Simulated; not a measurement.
The same group exchange along the group B, Al, Ga, In.

Gas-phase electronic energies from the program, PBE0-D4/def2-TZVP geometries. CBS: MP2 limit from def2 TZ/QZ plus the TZ coupled-cluster correction, frozen cores. This one scheme is used for every species. DFT in def2-TZVPP. Elements past krypton have def2 core potentials. For Ga, In outer-core shells are correlated without core-valence functions, which leaves a few kJ/mol of doubt a bond. Scalar relativity is left out up to krypton. One conformer a species, not always the lowest.

```tsv
reaction	CCSD(T)/CBS(def2) (kJ/mol)
`NB(F)F` + ethane → `CCB(F)F` + NH₃	?
`[NH2][Al]([F])[F]` + ethane → `C[CH2][Al]([F])[F]` + NH₃	98
`[NH2][Ga]([F])[F]` + ethane → `C[CH2][Ga]([F])[F]` + NH₃	37
`[NH2][In]([F])[F]` + ethane → `C[CH2][In]([F])[F]` + NH₃	12
```

Fill in the missing values. (Best estimate.)

Computed: `NB(F)F` + ethane → `CCB(F)F` + NH₃: +103.3 kJ/mol.

Largest T1 diagnostic: 0.016, for `[NH2][In]([F])[F]`.

Wall times of runs on species here: PBE0-D4/def2-TZVP vibrational analysis (10 runs), 7.5 s to 2.6 min each. They ran on 2 to 4 threads of various AMD EPYC and Arm Neoverse processors (where recorded). Some shared hosts; development build.
